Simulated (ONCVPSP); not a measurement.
## Pseudopotential generation for Hf (Z = 72): ONCV, PBE, fully relativistic.

Hf (Z = 72), optimised norm-conserving Vanderbilt (ONCV), made with ONCVPSP 4.0.1 (PBE, fully relativistic). Core [Kr] 4d10 4f14, reference 5s2 5p6 5d2.5 6s1.5. Waves: 5s+6s: rc 1.55 bohr, ncon 4, nbas 7, qcut 10 1/bohr, 3 projectors, debl 1.2 Ha; 5p: rc 1.90 bohr, ncon 4, nbas 9, qcut 6 1/bohr, 2 projectors, debl 1.9 Ha; 5d: rc 3.25 bohr, ncon 3, nbas 8, qcut 4.4 1/bohr, 1 projector. Local part: polynomial inside 1.45 bohr (lpopt 5, dvloc0 0 Ha). Core correction: Teter function, fcfact 4.5, rcfact 1.3.

Open shells are filled in proportion to 2j + 1.

All-electron outer shells of the reference configuration (PBE, scalar-relativistic, ld1.x):

| shell | level (eV) | outermost node (bohr) | outermost maximum (bohr) |
| --- | --- | --- | --- |
| 5s | -66.26 | 0.55 | 1.01 |
| 5p | -34.88 | 0.60 | 1.16 |
| 4f | -16.09 | – | 0.45 |
| 6s | -4.90 | 1.37 | 2.93 |
| 5d | -2.30 | 0.67 | 1.71 |

(1) Is a potential produced?

Results:

(1) No. ONCVPSP 4.0.1 stopped with "ERROR pspot: first pseudo wave function has node, program will stop": the optimised pseudo-wave of the first projector has a node, so the radial equation cannot be inverted for a potential. It happened in the s channel.

The ONCVPSP run behind this lasted 0.31 s of wall time on one thread (processor not recorded).
